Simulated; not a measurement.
Species: Th3+. Configuration: [Hg] 5f1 6p5.75 6f0.25 (fractional occupations, a model configuration). All-electron calculation, Dirac Kohn-Sham, PW91, spin-unpolarised, spherical densities, finite nucleus; open shells are shared between the two j in proportion to 2j + 1; Fermi nuclear charge, rms radius 5.7848 fm. Program: a radial shooting solver on a logarithmic mesh with Libxc functionals.

Normalised radial functions P(r) = r R(r) (large component), r in bohr:

r,6p1/2,6p3/2,5f7/2
0.002432,0.0220,0.0055,0.0000
0.003993,0.0372,0.0132,0.0000
0.006505,0.0625,0.0294,0.0000
0.0106,0.1019,0.0607,0.0001
0.0174,0.1496,0.1106,0.0006
0.02835,0.1650,0.1544,0.0033
0.04618,0.0670,0.1152,0.0161
0.07583,-0.1591,-0.0810,0.0650
0.1235,-0.1904,-0.2118,0.1913
0.2029,0.2213,0.1102,0.3638
0.3305,0.1729,0.2550,0.3085
0.5384,-0.4672,-0.3529,-0.1846
0.8841,0.0635,-0.1513,-0.7351
1.44,0.8956,0.7615,-0.7905
2.346,0.5518,0.6585,-0.4667
3.853,0.0794,0.1341,-0.1367
6.276,0.0018,0.0048,-0.0135
10.31,0.0000,0.0000,-0.0002
16.79,0.0000,0.0000,0.0000

6p1/2: eigenvalue -50.070 eV, 4 radial nodes at r = 0.0543, 0.160, 0.375, 0.860 bohr, <r> = 1.72 bohr, 90 % of the charge inside 2.45 bohr. 6p3/2: eigenvalue -42.211 eV, 4 radial nodes at r = 0.0640, 0.180, 0.416, 0.955 bohr, <r> = 1.92 bohr, 90 % of the charge inside 2.74 bohr. 5f7/2: eigenvalue -23.817 eV, 1 radial node at r = 0.465 bohr, <r> = 1.58 bohr, 90 % of the charge inside 2.54 bohr.

Cost: the calculation behind this took 0.26 s on one thread (processor not recorded).
